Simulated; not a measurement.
Values are calculated unless marked as measured or tabulated.
Mean radius of the outermost occupied orbital (bohr) across the periodic table, neutral atoms in their NIST ground configurations, period by period with the f blocks last; some elements are not shown. Level of theory: Dirac Kohn-Sham, PBEsol, spin-unpolarised, spherical densities, finite nucleus; open shells are shared between the two j in proportion to 2j + 1; Fermi nuclear charge, rms radius of each element as measured or else 0.836 A^(1/3) + 0.57 fm (a radial shooting solver on a logarithmic mesh with Libxc functionals).

He 0.951(1s)
Li 3.95(2s)  Be 2.61(2s)  B 2.30(2p)  C 1.80(2p)  N 1.48(2p)  O 1.27(2p)  F 1.11(2p)  Ne 0.982(2p)
Mg 3.15(3s)  Al 3.44(3p)  Si 2.79(3p)  P 2.37(3p)  S 2.07(3p)  Cl 1.85(3p)  Ar 1.67(3p)
K 5.02(4s)  Ca 4.01(4s)  Sc 3.71(4s)  Ti 3.50(4s)  V 3.34(4s)  Cr 3.42(4s)  Mn 3.08(4s)  Fe 2.98(4s)  Co 2.88(4s)  Ni 2.79(4s)  Cu 2.92(4s)  Zn 2.64(4s)  Ga 3.41(4p)  Ge 2.90(4p)  As 2.56(4p)  Se 2.31(4p)  Br 2.12(4p)  Kr 1.96(4p)
Rb 5.25(5s)  Sr 4.32(5s)  Zr 3.71(5s)  Nb 3.70(5s)  Mo 3.57(5s)  Tc 3.28(5s)  Ru 3.36(5s)  Rh 3.27(5s)  Pd 1.60(4d)  Ag 3.13(5s)  Cd 2.88(5s)  In 3.76(5p)  Sn 3.28(5p)  Sb 2.95(5p)  Te 2.71(5p)  I 2.51(5p)  Xe 2.35(5p)
Cs 5.68(6s)  Ba 4.77(6s)  Lu 3.63(6s)  Hf 3.44(6s)  Ta 3.29(6s)  W 3.16(6s)  Re 3.06(6s)  Os 2.97(6s)  Ir 2.89(6s)  Pt 2.91(6s)  Au 2.85(6s)  Hg 2.68(6s)  Tl 4.00(6p)  Pb 3.51(6p)  Bi 3.18(6p)  Po 2.94(6p)  At 2.75(6p)  Rn 2.59(6p)
Fr 5.49(7s)  Ra 4.72(7s)  Lr 5.47(7p)  Rf 3.28(7s)  Db 3.12(7s)  Sg 2.99(7s)  Bh 2.88(7s)  Hs 2.78(7s)
La 4.40(6s)  Ce 4.33(6s)  Pr 4.48(6s)  Nd 4.42(6s)  Pm 4.36(6s)  Sm 4.30(6s)  Eu 4.25(6s)  Gd 3.97(6s)  Tb 4.15(6s)  Dy 4.10(6s)  Ho 4.05(6s)  Er 4.00(6s)  Tm 3.95(6s)  Yb 3.91(6s)
Ac 4.33(7s)  Th 4.05(7s)  Pa 4.12(7s)  U 4.05(7s)  Np 3.99(7s)  Pu 4.11(7s)  Am 4.06(7s)  Cm 3.82(7s)  Bk 3.97(7s)  Cf 3.92(7s)  Es 3.88(7s)  Fm 3.83(7s)  Md 3.79(7s)  No 3.75(7s)

Timing: 105 timed runs behind this took 0.04 to 5.2 s of wall time each (median 0.19 s), on one thread (processor not recorded).
